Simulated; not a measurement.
Reactions of CH$_{6}$AlFSSi, SMILES `[F][AlH][CH2][SiH2]S`.

Calculated with an electronic-structure code (gas phase, PBE0-D4/def2-TZVP geometries, no zero-point term in ΔE). CCSD(T)/CBS is the MP2 limit (def2-TZVPP, def2-QZVPP) plus CCSD(T) − MP2 in def2-TZVPP, frozen cores. This one scheme is used for every species, atoms too. Double bonds are as drawn, so ΔE can hold a change between cis and trans. Functionals use def2-TZVPP. Open shells (•) are unrestricted, without spin–orbit coupling. Spin–orbit coupling would lower the free atoms: a little for Al, C, F, S, Si. Bonds to Se are less sure, by a few kJ/mol each and by 10 to 20 or more in all where they break to atoms, as the def2 sets lack core-valence functions. Scalar relativity is left out up to krypton. One conformer a species, not always the lowest. Close contacts that the SMILES don't draw, and that count in the energies: S···Al 2.56 Å in `[F][AlH][CH2][SiH2]S`; Al···S 2.55 Å in `F[CH](S)[AlH][SiH3]`.

```tsv
reaction	B2PLYP (kcal/mol)	PBE-D4 (kcal/mol)	ωB97M-V (kcal/mol)	CCSD(T)/CBS(def2) (kcal/mol)
`[F][AlH][CH2][SiH2]S` → `C[S][Al]([F])[SiH3]`	9.2	8.8	13.4	10.7
`[F][AlH][CH2][SiH2]S` + `N=C(N)O` → `N=[C](N)[AlH][F]` + `OC[SiH2]S`	33.7	36.0	36.6	34.9
`[F][AlH][CH2][SiH2]S` + `C[CH2][AlH][CH3]` → `[CH3][AlH][AlH][F]` + `CCC[SiH2]S`	18.9	19.1	23.1	19.3
`[F][AlH][CH2][SiH2]S` + H–F → `FC[SiH2]S` + `[F][AlH2]`	36.5	39.9	39.1	41.3
`[F][AlH][CH2][SiH2]S` → `F[CH](S)[AlH][SiH3]`	101.2	93.2	101.9	102.9
`[F][AlH][CH2][SiH2]S` + `C/N=C\F` → `C/N=C\[SiH2]S` + `F[CH2][AlH][F]`	36.2	38.4	38.5	37.1
`[F][AlH][CH2][SiH2]S` → Al• + C• + F• + 6 H• + S• + Si•	882.1	899.1	900.3	899.3
`[F][AlH][CH2][SiH2]S` + `OCCCCl` → `[F][AlH][CH2]CCl` + `OCC[SiH2]S`	12.4	14.3	14.1	13.9
`[F][AlH][CH2][SiH2]S` + `C[Se]CO` → `C[Se][AlH][F]` + `OCC[SiH2]S`	-14.7	-10.9	-13.2	-14.5
```

Largest T1 diagnostic: 0.018, for Al•.

Wall times of runs on species here (2 to 15 atoms): PBE-D4/def2-TZVPP single point (20 runs), 0.2 to 3.4 s each on 2 to 4 threads, plus one NVIDIA H100 GPU for one of the runs; PBE0-D4/def2-TZVP vibrational analysis (13 runs), 1.2 s to 3.1 min each on 2 to 4 threads. They ran on various AMD EPYC, Arm Neoverse and Intel Xeon processors (where recorded). Some hosts and some GPUs were shared, and the program was a development build.
